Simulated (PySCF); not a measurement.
A PySCF script (with the pyscf-properties extension) for the NMR shieldings of `InChI=1S/C4H11AsOSi2/c1-3-8-5(2)4-7-6-8/h3,8H,1,4,7H2,2H3/t5?,8-/m0/s1`, on a GFN2-xTB geometry:

```python
import basis_set_exchange as bse
import numpy as np
from pyscf import gto, dft
from pyscf.prop import nmr

atoms = """
C     2.945132   -1.397289    0.408848
C     2.500972   -0.636665   -0.577351
Si    0.665527   -0.395030   -0.935783
O     0.384404    1.219661   -1.100312
Si   -0.549117    2.143045   -0.143804
C    -0.954145    1.013577    1.335145
As   -0.694115   -0.914680    0.894717
C    -2.350136   -1.141813   -0.165603
H     2.257071   -1.920283    1.063354
H     3.994480   -1.541247    0.617816
H     3.214346   -0.126866   -1.211568
H     0.317090   -0.911765   -2.268929
H     0.280509    3.288325    0.220076
H    -1.738879    2.489401   -0.924036
H    -0.295138    1.258346    2.173415
H    -1.973428    1.155674    1.701338
H    -2.321320   -2.083010   -0.714824
H    -3.218449   -1.164901    0.494876
H    -2.474607   -0.325230   -0.874834
"""
names = dict.fromkeys(["C", "Si", "O", "As", "H"], "pcSseg-1")
basis = {el: gto.basis.parse(bse.get_basis(n, elements=[el], fmt="nwchem")) for el, n in names.items()}
mol = gto.M(atom=atoms, basis=basis, charge=0, verbose=0)
mf = dft.RKS(mol, xc="PBE0")
mf.grids.level = 2
mf.grids.alignment = dft.numint.BLKSIZE   # the property module wants whole blocks of grid points
mf.conv_tol = 1e-9
mf.kernel()

calc = nmr.RKS(mf)   # GIAO
C = mf.mo_coeff
Co = C[:, mf.mo_occ > 0]
resp = mf.gen_response(singlet=True, hermi=2)
def vind(x):   # induced exchange potential for any number of trial vectors
    d = np.einsum("pi,xij,qj->xpq", C, 2 * x.reshape(-1, C.shape[1], Co.shape[1]), Co, optimize=True)
    return np.einsum("xpq,pi,qj->xij", resp(d - d.transpose(0, 2, 1)), C, Co, optimize=True).ravel()
mo1, _ = nmr.rhf.solve_mo1(calc, with_cphf=vind)
sigma = calc.kernel(mo1)
for i, s in enumerate(sigma):   # ppm
    w = np.linalg.eigvalsh((s + s.T) / 2)
    print("%2d %-2s iso %8.1f  s11 %8.1f  s22 %8.1f  s33 %8.1f" % (i, mol.atom_pure_symbol(i), w.mean(), *w))
```

Question: What does it print?

Answer: 
```
 0 C  iso     43.9  s11    -77.8  s22     43.9  s33    165.6
 1 C  iso     39.5  s11    -78.3  s22     28.3  s33    168.7
 2 Si iso    321.4  s11    247.1  s22    337.6  s33    379.4
 3 O  iso    271.1  s11    182.5  s22    284.1  s33    346.7
 4 Si iso    357.5  s11    281.4  s22    360.7  s33    430.5
 5 C  iso    176.5  s11    160.4  s22    172.6  s33    196.4
 6 As iso   1638.4  s11   1482.7  s22   1595.8  s33   1836.7
 7 C  iso    181.8  s11    163.4  s22    186.9  s33    195.2
 8 H  iso     25.3  s11     21.6  s22     23.7  s33     30.7
 9 H  iso     25.4  s11     22.9  s22     24.6  s33     28.5
10 H  iso     24.8  s11     22.4  s22     24.6  s33     27.4
11 H  iso     25.8  s11     22.9  s22     23.4  s33     31.2
12 H  iso     26.5  s11     22.4  s22     24.2  s33     33.0
13 H  iso     26.5  s11     23.0  s22     23.6  s33     33.0
14 H  iso     30.7  s11     24.3  s22     27.4  s33     40.5
15 H  iso     31.1  s11     25.2  s22     28.3  s33     39.8
16 H  iso     31.0  s11     25.1  s22     27.1  s33     40.8
17 H  iso     30.6  s11     25.0  s22     27.4  s33     39.5
18 H  iso     30.3  s11     23.3  s22     29.8  s33     37.7
```

These numbers come from an equivalent density-fitted implementation of the same equations, which agrees with the script to about 0.01 ppm for H and up to a few tenths of a ppm for heavy atoms, so last digits may differ.

Relativistic effects, spin–orbit coupling among them, are left out; they matter for As and for the light atoms bonded to it.

Size and cost of the density-fitted run: 229 basis functions, 56 s wall time on 1 thread of an Arm Neoverse V2, shared host; peak memory 0.98 GiB.
